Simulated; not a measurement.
Gas-phase electronic energies from the program, PBE0-D4/def2-TZVP geometries. CCSD(T)/CBS adds triple-zeta CCSD(T) − MP2 to the extrapolated MP2 energy (def2 sets, frozen cores). Elements past krypton have def2 core potentials. For Ga, Sn outer-core shells are correlated without core-valence functions, which leaves a few kJ/mol of doubt a bond. Scalar relativity is left out up to krypton. One conformer a species, not always the lowest.

`C[BH][SnH2][GaH2]` + `OC(F)F` → `CBC(O)(F)F` + `[GaH2][SnH3]`  (formal exchange of groups at a B–Sn bond)

```csv
species,CCSD(T)/CBS(def2) energy (Eh)
`C[BH][SnH2][GaH2]`,-2205.59006
`OC(F)F`,-314.01610
`CBC(O)(F)F`,-378.66031
`[GaH2][SnH3]`,-2140.93799
```

(1) Work out ΔE.

Largest T1 diagnostic among the species: 0.014.

Answers

(1) ΔE = (-378.66031) + (-2140.93799) − (-2205.59006) − (-314.01610) = 0.00786 Eh = +20.6 kJ/mol.

In def2-TZVPP, CCSD(T) changes the Hartree–Fock value by +7.1 kJ/mol (the triples alone add +0.7 kJ/mol) and MP2 changes it by +13.3 kJ/mol.

Wall-clock times of runs on species here: PBE0-D4/def2-TZVP vibrational analysis (3 runs), 39 s to 3.1 min each. They ran on 2 threads of AMD EPYC 7R13 or Arm Neoverse V2 (where recorded), plus one NVIDIA H100 GPU for one of the runs. Some shared hosts and GPUs; development build.
